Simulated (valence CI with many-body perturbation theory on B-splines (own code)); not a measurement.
# Energy levels of Pa⁷⁷⁺

Method: relativistic CI+MBPT: four valence electrons over a frozen Dirac-Fock core [Ne], radial functions for each j: 11 s, 11 p, 9 d, 7 f, 5 g, 2 h, 1 i, with the one-electron correlation potential Σ1, the two-electron term Σ2, the three-electron term Σ3, Breit, model QED; selected CI, second order for the rest (own B-spline code, finite nucleus).

No measured spectrum was set against this ion. As an estimate, large intervals hold to a few tenths of a per cent, small ones and those within an open d or f shell to about a per cent.

Levels 1 to 45 of 77, with energies above the lowest level, (3s^2 3p1/2^2) J=0. "Leading %" is the weight of the configuration and term that name the level; weights of strongly mixed levels are sums over their largest components and can fall short. In the jj column 3d3/2^4 stands for four electrons in 3d with j = 3/2. Lifetimes count E1, E2, E3, M1 and M2 decay at the calculated energies, and are blank where another channel may lead or the interval is too uncertain; long ones can be off by a factor of two.

| No. | Configuration | Term | J | E (eV) | Leading % | g | Lifetime | Second component | Leading jj |
| --- | --- | --- | --- | --- | --- | --- | --- | --- | --- |
| 1 | 3s2 3p2 | 3P | 0 | 0.0 | 68 |  |  | 32 % 3s2 3p2 1S | 3s^2 3p1/2^2 (100 %) |
| 2 | 3s2 3p2 | 3P | 1 | 973.9 | 100 | 1.482 | 182 ps |  | 3s^2 3p1/2 3p3/2 (100 %) |
| 3 | 3s2 3p2 | 1D | 2 | 985.3 | 66 | 1.147 | 3.93 ns | 34 % 3s2 3p2 3P | 3s^2 3p1/2 3p3/2 (100 %) |
| 4 | 3s 3p3 | 3P° | 2 | 1214.2 | 48 | 1.488 | 18.9 ps | 24 % 3s 3p3 5S° | 3s 3p1/2^2 3p3/2 (97 %) |
| 5 | 3s 3p3 | 1P° | 1 | 1245.6 | 23 | 1.040 | 286 fs | 23 % 3s 3p3 3D° | 3s 3p1/2^2 3p3/2 (75 %) |
| 6 | 3s2 3p 3d | 3F° | 2 | 1260.0 | 74 | 0.749 | 51.7 ps | 19 % 3s2 3p 3d 1D° | 3s^2 3p1/2 3d3/2 (98 %) |
| 7 | 3s2 3p 3d | 3D° | 1 | 1324.2 | 38 | 0.897 | 31.8 fs | 24 % 3s2 3p 3d 1P° | 3s^2 3p1/2 3d3/2 (75 %) |
| 8 | 3s2 3p 3d | 3P° | 2 | 1497.6 | 47 | 1.272 | 1.04 ps | 35 % 3s2 3p 3d 3D° | 3s^2 3p1/2 3d5/2 (99 %) |
| 9 | 3s2 3p 3d | 3F° | 3 | 1500.4 | 48 | 1.092 | 1.38 ps | 30 % 3s2 3p 3d 1F° | 3s^2 3p1/2 3d5/2 (100 %) |
| 10 | 3s 3p2 3d | 3D | 1 | 1506.4 | 47 | 0.458 | 9.86 ps | 35 % 3s 3p2 3d 5F | 3s 3p1/2^2 3d3/2 (100 %) |
| 11 | 3s 3p2 3d | 3D | 2 | 1516.5 | 30 | 1.098 | 10.1 ps | 15 % 3s 3p2 3d 5F | 3s 3p1/2^2 3d3/2 (99 %) |
| 12 | 3s 3p2 3d | 3D | 3 | 1738.0 | 38 | 1.324 | 1.30 ps | 17 % 3s 3p2 3d 5D | 3s 3p1/2^2 3d5/2 (100 %) |
| 13 | 3s 3p2 3d | 3D | 2 | 1756.6 | 26 | 1.031 | 1.22 ps | 24 % 3s 3p2 3d 3F | 3s 3p1/2^2 3d5/2 (99 %) |
| 14 | 3s2 3p2 | 3P | 2 | 1969.5 | 65 | 1.308 | 38.9 ps | 34 % 3s2 3p2 1D | 3s^2 3p3/2^2 (99 %) |
| 15 | 3s2 3p2 | 1S | 0 | 1995.8 | 67 |  | 50.9 ps | 32 % 3s2 3p2 3P | 3s^2 3p3/2^2 (99 %) |
| 16 | 3s 3p3 | 3D° | 2 | 2173.0 | 49 | 1.517 | 311 fs | 45 % 3s 3p3 5S° | 3s 3p1/2 3p3/2^2 (95 %) |
| 17 | 3s 3p3 | 3D° | 3 | 2198.7 | 95 | 1.302 | 441 fs |  | 3s 3p1/2 3p3/2^2 (95 %) |
| 18 | 3s 3p3 | 3P° | 0 | 2210.5 | 81 |  | 274 fs | 19 % 3s2 3p 3d 3P° | 3s 3p1/2 3p3/2^2 (81 %) |
| 19 | 3s 3p3 | 1D° | 2 | 2227.7 | 49 | 1.092 | 137 fs | 17 % 3s2 3p 3d 3D° | 3s 3p1/2 3p3/2^2 (63 %) |
| 20 | 3s 3p3 | 3P° | 1 | 2230.9 | 27 | 1.247 | 173 fs | 19 % 3s 3p3 3S° | 3s 3p1/2 3p3/2^2 (74 %) |
| 21 | 3s 3p3 | 3P° | 1 | 2248.3 | 32 | 1.319 | 47.2 fs | 28 % 3s 3p3 3S° | 3s 3p1/2 3p3/2^2 (98 %) |
| 22 | 3s2 3p 3d | 3F° | 3 | 2283.0 | 48 | 1.063 | 73.1 fs | 38 % 3s2 3p 3d 1F° | 3s^2 3p3/2 3d3/2 (95 %) |
| 23 | 3s2 3p 3d | 3P° | 1 | 2295.0 | 40 | 1.119 | 36.0 fs | 29 % 3s2 3p 3d 3D° | 3s^2 3p3/2 3d3/2 (74 %) |
| 24 | 3s2 3p 3d | 3P° | 0 | 2295.6 | 81 |  | 45.7 fs | 19 % 3s 3p3 3P° | 3s^2 3p3/2 3d3/2 (81 %) |
| 25 | 3s2 3p 3d | 3D° | 2 | 2296.4 | 33 | 1.049 | 29.0 fs | 27 % 3s 3p3 1D° | 3s^2 3p3/2 3d3/2 (60 %) |
| 26 | 3s 3p2 3d | 5F | 2 | 2443.5 | 33 | 1.107 | 1.13 ps | 14 % 3s 3p2 3d 3P | 3s 3p1/2 3p3/2 3d3/2 (84 %) |
| 27 | 3s 3p2 3d | 5D | 0 | 2450.2 | 77 |  | 4.97 ps | 14 % 3s 3p2 3d 3P | 3s 3p1/2 3p3/2 3d3/2 (96 %) |
| 28 | 3s 3p2 3d | 5D | 1 | 2453.1 | 48 | 1.097 | 2.42 ps | 24 % 3s 3p2 3d 5F | 3s 3p1/2 3p3/2 3d3/2 (100 %) |
| 29 | 3s 3p2 3d | 5F | 3 | 2460.7 | 41 | 1.108 | 2.16 ps | 36 % 3s 3p2 3d 3F | 3s 3p1/2 3p3/2 3d3/2 (99 %) |
| 30 | 3s2 3p 3d | 3F° | 4 | 2463.2 | 99 | 1.230 | 102 ps |  | 3s^2 3p3/2 3d5/2 (99 %) |
| 31 | 3s2 3p 3d | 1D° | 2 | 2477.2 | 44 | 1.206 | 1.53 ps | 43 % 3s2 3p 3d 3P° | 3s^2 3p3/2 3d5/2 (98 %) |
| 32 | 3p4 | 3P | 2 | 2477.7 | 35 | 1.229 | 160 fs | 18 % 3p4 1D | 3p1/2^2 3p3/2^2 (53 %) |
| 33 | 3s 3p2 3d | 3G | 4 | 2483.7 | 33 | 1.129 | 11.9 ps | 21 % 3s 3p2 3d 1G | 3s 3p1/2 3p3/2 3d3/2 (98 %) |
| 34 | 3p4 | 1S | 0 | 2497.8 | 42 |  | 135 fs | 22 % 3p4 3P | 3p1/2^2 3p3/2^2 (64 %) |
| 35 | 3s 3p2 3d | 3F | 2 | 2500.4 | 52 | 0.904 | 133 fs | 10 % 3s2 3d2 3F | 3s 3p1/2 3p3/2 3d3/2 (85 %) |
| 36 | 3s2 3p 3d | 3D° | 3 | 2502.8 | 66 | 1.205 | 616 fs | 31 % 3s2 3p 3d 1F° | 3s^2 3p3/2 3d5/2 (98 %) |
| 37 | 3s 3p2 3d | 3D | 3 | 2511.7 | 31 | 1.181 | 66.5 fs | 19 % 3s 3p2 3d 1F | 3s 3p1/2 3p3/2 3d3/2 (98 %) |
| 38 | 3s2 3p 3d | 1P° | 1 | 2517.4 | 61 | 1.068 | 835 fs | 27 % 3s2 3p 3d 3P° | 3s^2 3p3/2 3d5/2 (98 %) |
| 39 | 3s 3p2 3d | 3P | 1 | 2517.9 | 29 | 1.559 | 62.7 fs | 23 % 3s 3p2 3d 5P | 3s 3p1/2 3p3/2 3d3/2 (99 %) |
| 40 | 3s 3p2 3d | 3G | 3 | 2522.0 | 37 | 0.988 | 59.8 fs | 20 % 3s 3p2 3d 3F | 3s 3p1/2 3p3/2 3d3/2 (99 %) |
| 41 | 3s 3p2 3d | 3D | 1 | 2523.6 | 47 | 0.855 | 53.1 fs | 13 % 3s 3p2 3d 1P | 3s 3p1/2 3p3/2 3d3/2 (99 %) |
| 42 | 3s 3p2 3d | 3D | 2 | 2525.0 | 21 | 1.298 | 40.6 fs | 15 % 3s 3p2 3d 5P | 3s 3p1/2 3p3/2 3d3/2 (82 %) |
| 43 | 3s 3p2 3d | 3F | 2 | 2557.0 | 21 | 0.967 | 32.4 fs | 18 % 3s2 3d2 3F | 3s 3p1/2 3p3/2 3d3/2 (61 %) |
| 44 | 3s 3p2 3d | 3D | 1 | 2560.5 | 39 | 0.985 | 29.7 fs | 26 % 3s 3p2 3d 1P | 3s 3p1/2 3p3/2 3d3/2 (98 %) |
| 45 | 3s 3p2 3d | 3P | 0 | 2565.1 | 36 |  | 38.1 fs | 21 % 3s2 3d2 3P | 3s 3p1/2 3p3/2 3d3/2 (40 %) |

The ionisation energy to 3s2 3p 2P°_1/2 of the next ion comes out as 11099 eV (NIST: 11100 ± 120 eV (theoretical)). All 77 levels together are meant to be complete up to 2866.4 eV.

Time and hardware: the run behind this took 3.7 min on one thread of Arm Neoverse V1. The host was shared with other jobs.
